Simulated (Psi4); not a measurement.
P$_{2}$, charge +1, doublet, geometry from GFN2-xTB (a state made from the parent by changing its charge; the spin is typed, not shown lowest).

Here is a job for Psi4.
```
memory 2 GB

molecule mol {
1 2
P    -0.000000   -0.000000   -0.984896
P     0.000000    0.000000    0.984896
}

set {
  basis cc-pvdz
  reference uks
}

energy('r2scan')
print_variables()
```

Task: Estimate the total energy that R2SCAN/cc-pVDZ (Psi4) returns for this input.

Result: -18565.1050 eV

Task: Predict the <S^2> from R2SCAN/cc-pVDZ.

Result: 0.755

These values belong to the state on which the SCF converged, which isn't shown to be the lowest.
